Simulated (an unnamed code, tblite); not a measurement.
Spin states of Rh(trop)3 (C₂₁H₁₅O₆Rh), formally d⁶, each relaxed with r2SCAN-D4/def2-SVP in the unnamed code. Electronic energies in the gas phase.

In the def2 sets Rh takes a core potential; there is no spin–orbit coupling. The xTB rows come from tblite. B3LYP takes the VWN-RPA correlation. Correlated methods freeze 27 core orbitals; core or outer-core shells of Rh are correlated, in sets that lack core-valence functions. The rows differ in basis, and correlated rows in double-zeta sets carry the largest basis error. Single mean-field runs in def2-TZVP are fitted with def2-universal-jkfit.

Singlet geometry (D3 within 0.1 Å):

```xyz
43

Rh   -0.001   -0.003    0.003
O    -1.621    1.150   -0.258
C    -2.667    0.488   -0.623
C    -3.867    1.207   -0.825
C    -5.129    0.774   -1.222
C    -5.577   -0.514   -1.535
C    -4.822   -1.691   -1.514
C    -3.482   -1.886   -1.192
C    -2.488   -0.966   -0.788
O    -1.308   -1.424   -0.538
H    -3.745    2.278   -0.631
H    -5.881    1.568   -1.299
H    -6.627   -0.610   -1.826
H    -5.362   -2.603   -1.794
H    -3.100   -2.911   -1.246
O     1.198    1.476    0.632
C     1.127    1.687    1.903
C     1.946    2.700    2.452
C     2.074    3.154    3.762
C     1.422    2.730    4.924
C     0.463    1.717    5.026
C    -0.073    0.894    4.038
C     0.187    0.832    2.650
O    -0.452   -0.049    1.956
H     2.566    3.187    1.692
H     2.797    3.967    3.895
H     1.690    3.246    5.851
H     0.070    1.537    6.033
H    -0.821    0.159    4.353
O     0.595    0.058   -1.910
C     1.637   -0.665   -2.145
C     2.132   -0.701   -3.469
C     3.225   -1.370   -4.012
C     4.157   -2.211   -3.395
C     4.191   -2.577   -2.045
C     3.343   -2.217   -1.002
C     2.201   -1.384   -0.988
O     1.582   -1.226    0.133
H     1.533   -0.088   -4.151
H     3.373   -1.208   -5.086
H     4.941   -2.626   -4.035
H     5.008   -3.249   -1.759
H     3.565   -2.630   -0.013
```

Triplet geometry:

```tsv
atom	x (Å)	y (Å)	z (Å)
Rh1	-0.001	0.001	-0.013
O2	0.285	-1.239	-1.527
C3	-0.162	-0.736	-2.655
C4	0.008	-1.607	-3.823
C5	-0.353	-1.353	-5.121
C6	-0.981	-0.204	-5.685
C7	-1.397	0.991	-5.025
C8	-1.303	1.341	-3.703
C9	-0.740	0.551	-2.602
O10	-0.789	1.138	-1.428
H11	0.482	-2.562	-3.580
H12	-0.124	-2.151	-5.837
H13	-1.168	-0.243	-6.761
H14	-1.863	1.739	-5.677
H15	-1.678	2.316	-3.382
O16	0.915	-1.166	1.343
C17	2.190	-0.981	1.407
C18	2.928	-1.753	2.332
C19	4.292	-1.775	2.611
C20	5.332	-1.027	2.049
C21	5.223	-0.056	1.049
C22	4.095	0.408	0.376
C23	2.736	0.041	0.499
O24	1.876	0.654	-0.246
H25	2.291	-2.437	2.904
H26	4.589	-2.489	3.387
H27	6.338	-1.223	2.433
H28	6.163	0.417	0.743
H29	4.249	1.188	-0.377
O30	-1.840	-0.644	0.437
C31	-2.411	0.027	1.383
C32	-3.727	-0.334	1.746
C33	-4.572	0.187	2.723
C34	-4.355	1.226	3.633
C35	-3.197	2.001	3.762
C36	-2.004	1.946	3.047
C37	-1.606	1.104	1.984
O38	-0.428	1.270	1.487
H39	-4.113	-1.162	1.143
H40	-5.554	-0.296	2.782
H41	-5.177	1.459	4.316
H42	-3.227	2.770	4.542
H43	-1.222	2.661	3.325
```

Run but left out: HF/def2-SVP, MP2/def2-SVP (singlet: restricted singlet, unstable towards broken spin symmetry).

Only these spin states were relaxed. A quintet, which d6 allows, wasn't run and may lie lower.

| level | triplet − singlet (kcal/mol) | lowest of these | remarks |
| --- | --- | --- | --- |
| GFN1-xTB | 52.3 | singlet | – |
| GFN2-xTB | 47.4 | singlet | – |
| PBE-D4/def2-TZVP | 42.2 | singlet | restricted SCF unstable in HF (singlet) |
| BLYP-D4/def2-TZVP | 42.6 | singlet | restricted SCF unstable in HF (singlet) |
| r2SCAN-D4/def2-TZVP | 41.1 | singlet | restricted SCF unstable in HF (singlet) |
| B3LYP-D4/def2-TZVP | 44.7 | singlet | restricted SCF unstable in HF (singlet) |
| PBE0-D4/def2-TZVP | 43.7 | singlet | restricted SCF unstable in HF (singlet) |
| r2SCAN0-D4/def2-TZVP | 40.8 | singlet | restricted SCF unstable in HF (singlet), spin-contaminated (⟨S²⟩ 2.14) (triplet) |
| RPA@PBE/def2-SVP | 46.5 | singlet | – |

```csv
state,donor atoms,mean metal–ligand distance (Å),range (Å),Mulliken spin on the metal (PBE0)
singlet,6,2.005,2.00–2.01,0
triplet,6,1.997,1.98–2.01,0.08
```

⟨S²⟩ at PBE0-D4/def2-SVP: singlet 0.00 (pure 0.00). The unpaired electrons of the triplet sit mostly on the ligands.

The xTB methods have no spin-polarisation term.

Run times (inputs of 43 atoms): wall time on AMD EPYC 7R13, plus one NVIDIA H100 GPU. For example: BLYP-D4/def2-TZVP single point in the unnamed code (2 runs), 9 to 13 s each on one NVIDIA H100 GPU, with 2 threads; PBE-D4/def2-TZVP single point in the unnamed code (2 runs), 13 to 14 s each on one NVIDIA H100 GPU, with 2 threads; PBE0-D4/def2-TZVP single point in the unnamed code (2 runs), 13 to 15 s each on one NVIDIA H100 GPU, with 2 threads; r2SCAN-D4/def2-TZVP single point in the unnamed code (2 runs), 19 s each on one NVIDIA H100 GPU, with 2 threads; r2SCAN-D4/def2-SVP relaxation in the unnamed code (2 runs), 31 to 44 s each on one NVIDIA H100 GPU, with 2 threads. Each time covers all that its run computed. The hosts and some GPUs were shared, so the times are rough. The unnamed code was a development build.
